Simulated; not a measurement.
```yaml
crystal:
  periodic: [false, false, false]
  atoms:
    - {symbol: Sn, position_ang: [-1.854278, 1.183097, 0.122841]}
    - {symbol: Sn, position_ang: [1.444764, -0.467814, 0.058739]}
    - {symbol: Cl, position_ang: [-0.844969, -0.843630, 1.454586]}
    - {symbol: Cl, position_ang: [1.634301, -2.759447, -0.689925]}
    - {symbol: Cl, position_ang: [-0.354699, 0.263801, -1.827591]}
    - {symbol: Cl, position_ang: [-0.025129, 2.623993, 0.881350]}
basis:
  gaussian: {orbitals: def2-TZVPD, initial_orbitals: start.molden}
total_charge: -1
magnetization: {spin_polarized: true, initial_magnetization: 1}
hamiltonian: {xc: {name: wB97M-V}}
scf: {omitted_lower_state_checks: [starts]}
output: {orbitals: {seedname: orbitals}}
```

The file start.molden holds the orbitals of an earlier run on this structure, at another level or in another basis.

```sh
$ dft run in.yaml --threads 4 --pin off --events-out ev --progress --plain --max-ram 4787MiB
```

**Question.** Does this run fit into the memory that it is given?

**Answer.** No. It has 296 basis functions, and the program plans for 6 GiB where 5 GiB are given.

Time and hardware: the wB97M-V/def2-TZVPD single point behind this (6 atoms in its input) lasted 3.6 s of wall time on 4 threads of Arm Neoverse V2. The host was shared, so the time is rough. The program was a development build.
